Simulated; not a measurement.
Start from `CC[SiH2]C#N` and change one atom or group to get `CC[SiH2]F`.

PBE0-D4/def2-TZVP geometries, multiplicity 1. Each molecule was computed in one conformer, which needn't be the lowest.

| property | `CC[SiH2]C#N` |
| --- | --- |
| HOMO energy (B3LYP/def2-TZVPP) / eV | -8.85 |
| HOMO–LUMO gap (ωB97M-V/def2-TZVPP) / eV | 12.68 |
| HOMO energy (ωB97M-V/def2-TZVPP) / eV | -11.28 |
| HOMO–LUMO gap (PBE/def2-TZVPP) / eV | 6.33 |
| size of the dipole moment (B3LYP/def2-TZVPP) / D | 4.01 |
| HOMO energy (PBE0/def2-TZVPP) / eV | -9.05 |

(1) What does the change do to each property? (An estimate is asked.)

Results:

(1) Computed: 
| property | `CC[SiH2]F` | shift |
| --- | --- | --- |
| HOMO energy (B3LYP/def2-TZVPP) / eV | -8.42 | 0.43 |
| HOMO–LUMO gap (ωB97M-V/def2-TZVPP) / eV | 12.99 | 0.31 |
| HOMO energy (ωB97M-V/def2-TZVPP) / eV | -10.86 | 0.42 |
| HOMO–LUMO gap (PBE/def2-TZVPP) / eV | 6.84 | 0.51 |
| size of the dipole moment (B3LYP/def2-TZVPP) / D | 1.75 | -2.26 |
| HOMO energy (PBE0/def2-TZVPP) / eV | -8.61 | 0.44 |

With PBE0 the HOMO rises by 0.44 eV and the LUMO rises by 0.94 eV, so the gap widens by about 0.50 eV. PBE moves the HOMO by 0.49 eV and ωB97M-V by 0.42 eV. The zero-point energy changes by -15.2 kJ/mol with -3 modes. Dipoles are sizes alone; their direction can turn.

B3LYP here is the variant with VWN-RPA as its local correlation; programs differ in this.

Positive LUMOs are unbound, so they and the gaps depend on the basis.

Wall times of runs on species here (11 to 12 atoms): PBE0-D4/def2-TZVPP single point (2 runs), 2.1 to 3 s each on 2 to 4 threads; PBE0-D4/def2-TZVP vibrational analysis (2 runs), 1.7 to 2.6 min each on 2 to 4 threads, plus one NVIDIA H100 GPU for one of the runs. They ran on AMD EPYC 7R13 or Arm Neoverse V2 (where recorded). Some hosts and some GPUs were shared, and the program was a development build.
